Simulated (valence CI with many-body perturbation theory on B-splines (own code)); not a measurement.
Ho²⁶⁺: what the settings do

Calculated by valence CI with perturbative core correlation (CI+MBPT): five valence electrons over a frozen Dirac-Fock core [Kr], radial functions for each j: 6 s, 6 p, 5 d, 5 f, 1 g, with the one-electron correlation potential Σ1, the two-electron term Σ2, the three-electron term Σ3, Breit, model QED; selected CI, second order for the rest, scaled by the run's own slope (own B-spline code, finite nucleus).

The last digits are not significant, and no measured levels were compared; by estimate large intervals hold to a few tenths of a per cent, small ones and those within an open d or f shell to about a per cent. Among the levels kept, up to 250 cm⁻¹ of a level comes from second order outside the variational space, and about a tenth of that is noise between levels of different J, which matters for small intervals. Only levels of the ground parity were solved; by the run's estimate the other parity begins above the list, which can be wrong where configurations are misplaced.

The reference run has the lowest level (4d3/2^4 4d5/2) J=5/2 and an ionisation energy of 930.372 eV. Its largest variational space holds 10000 state functions.

Levels are named by their leading jj configuration (3d3/2^4 stands for four electrons in 3d with j = 3/2), which in mixed levels can hold well under half, so a name can repeat and another be missing. Letters in brackets count levels of one name in rising energy.

Changed runs:
A. highest l in the core sums 6 → 4; lowest core n in screening and Σ2 2 → 1
B. correlating orbitals by l 3 3 3 3 1 → 4 4 0 0 0
C. Davidson tolerance 2e-05 → 0.0003
D. scale of Σ1 1 → 3 (bad on purpose)

Excitation energies of the reference run in cm⁻¹, and shifts in cm⁻¹:

```tsv
Level	Reference	A	B	C	D
(4d3/2^3 4d5/2^2) J=5/2 [a]	52933	+74	+135	0	+763
(4d3/2^3 4d5/2^2) J=7/2 [a]	83832	+82	+789	+0.1	+866
(4d3/2^3 4d5/2^2) J=3/2 [a]	86821	-36	+846	0	+853
(4d3/2^3 4d5/2^2) J=11/2	90012	+223	+682	0	+926
(4d3/2^3 4d5/2^2) J=9/2	98387	+136	+952	0	+976
(4d3/2^3 4d5/2^2) J=5/2 [b]	102233	+36	+972	0	+1076
(4d3/2^3 4d5/2^2) J=1/2	107375	-82	+1089	0	+1036
(4d3/2^3 4d5/2^2) J=7/2 [b]	118721	+18	+1570	+0.1	+945
(4d3/2^2 4d5/2^3) J=5/2 [a]	136744	+15	+768	0	+1656
(4d3/2^3 4d5/2^2) J=3/2 [b]	147248	-130	+1745	+0.1	+1184
(4d3/2^2 4d5/2^3) J=7/2 [a]	151112	+101	+820	+0.1	+1891
(4d3/2^2 4d5/2^3) J=11/2	155580	+318	+596	0	+1961
Ionisation energy (eV)	930.372	+0.132	-0.051	0	+4.887
```

Cost: 5 timed runs behind this took 24 to 53 s of wall time each (median 50 s), on one thread of Intel Xeon 6975P-C (Granite Rapids). The hosts were shared with other jobs, which can slow a run.
